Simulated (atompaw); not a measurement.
**Ga (Z = 31): variants of one PAW (atompaw) potential**

Base potential:

```json
{
 "Element": "gallium (Ga)",
 "Generator": "atompaw 4.2.0.5",
 "Type": "PAW",
 "Functional": "PBE",
 "Relativity": "scalar-relativistic",
 "Frozen core": "[Ne]",
 "Valence charge": "21",
 "Reference configuration": "3s2 3p6 3d10 4s2 4p0.5 (charge +0.5)",
 "Partial waves": "3s (bound): rc 0.70 bohr; 4s (bound): rc 1.15 bohr; 3p (bound): rc 0.90 bohr; 4p (bound): rc 1.15 bohr; 3d (bound): rc 0.70 bohr; 3d channel at -1.35 Ry: rc 0.70 bohr",
 "Local potential": "vpsmatchnc scheme with l = 3 at 0 Ry, radius 0.75 bohr",
 "Core correction": "smooth core density matched at 1.10 bohr",
 "Augmentation charge": "sinc compensation charge, radius 1.10 bohr; PAW radius 1.15 bohr; waves and projectors: custom polynom vanderbiltortho"
}
```

All-electron outer shells of the reference configuration (PBE, scalar-relativistic, ld1.x):

| shell | level (eV) | outermost node (bohr) | outermost maximum (bohr) |
| --- | --- | --- | --- |
| 2p | -1102.67 | – | 0.15 |
| 3s | -151.96 | 0.27 | 0.56 |
| 3p | -102.70 | 0.24 | 0.56 |
| 3d | -22.99 | – | 0.53 |
| 4s | -12.43 | 0.81 | 1.87 |
| 4p | -5.62 | 0.87 | 2.41 |

Cutoffs, loose and tight: the cutoffs (Ry, on a coarse ladder) from which the occupation-weighted sum of valence levels, in a spherical-Bessel basis at the reference potential, stays within 10 and 1 mRy of its value at 400 Ry. They see the waves, projectors and local potential, not the compensation charge or the core. A dash means not determined.

A true bound ghost makes a file unfit for plane-wave use even where its test errors are small: the radial tests pick states by their node count and pass the ghost by.

| change | outcome | cutoff, loose | cutoff, tight | bound ghosts |
| --- | --- | --- | --- | --- |
| base | generated | 300 Ry | over 300 Ry | none |
| wave 4s (bound): rc 1.15 bohr becomes 4s (bound): rc 1.00 bohr | failed: atompaw: The overlap operator has at least one negative eigenvalue! | – | – | – |
| functional LDA (PW92) | generated | 300 Ry | over 300 Ry | none |
| local potential vpsmatchnc scheme with l = 3 at 0 Ry, radius 0.60 bohr | generated | 300 Ry | over 300 Ry | s |
| core [Ar] 3d10, valence charge 3; reference 4s2 4p0.5; waves now 4s (bound): rc 2.55 bohr; 4s channel at -0.55 Ry: rc 2.55 bohr; 4p (bound): rc 2.55 bohr; 4p channel at 0.05 Ry: rc 2.55 bohr; local potential vpsmatchnc scheme with l = 2 at 0 Ry, radius 2.10 bohr; core correction smooth core density matched at 2.50 bohr; augmentation sinc compensation charge, radius 2.45 bohr; PAW radius 2.55 bohr; waves and projectors: custom polynom vanderbiltortho | failed: atompaw: The overlap operator has at least one negative eigenvalue! | – | – | – |
| core correction smooth core density matched at 0.76 bohr | generated | 300 Ry | over 300 Ry | none |
| local potential troulliermartins scheme with l = 3 at 0 Ry, radius 0.75 bohr | generated | 300 Ry | over 300 Ry | none |
| wave 3d (bound): rc 0.70 bohr becomes 3d (bound): rc 1.12 bohr | failed: atompaw: The overlap operator has at least one negative eigenvalue! | – | – | – |
| reference 3s2 3p6 3d10 4s2 4p1 | generated | 300 Ry | over 300 Ry | none |
| waves 3s (bound); 4s (bound); 3p (bound); 4p (bound); 3d (bound); 3d channel at -1.35 Ry; augmentation sinc compensation charge, radius 1.10 bohr; PAW radius 1.15 bohr; waves and projectors: bloechl | failed: atompaw: The overlap operator has at least one negative eigenvalue! | – | – | – |
| augmentation sinc compensation charge, radius 0.66 bohr; PAW radius 1.15 bohr; waves and projectors: custom polynom vanderbiltortho | generated | 300 Ry | over 300 Ry | none |
| wave 3d channel at -1.35 Ry: rc 0.70 bohr becomes 3d channel at -1.58 Ry: rc 0.70 bohr | generated | 300 Ry | over 300 Ry | none |
| augmentation sinc compensation charge, radius 1.10 bohr; PAW radius 1.15 bohr; waves and projectors: modrrkj vanderbiltortho | failed: atompaw: The overlap operator has at least one negative eigenvalue! | – | – | – |

Timing: 13 timed runs behind this (5 unconverged or failed) lasted 4.1 to 12 s of wall time each (median 4.5 s), on one thread (processor not recorded).
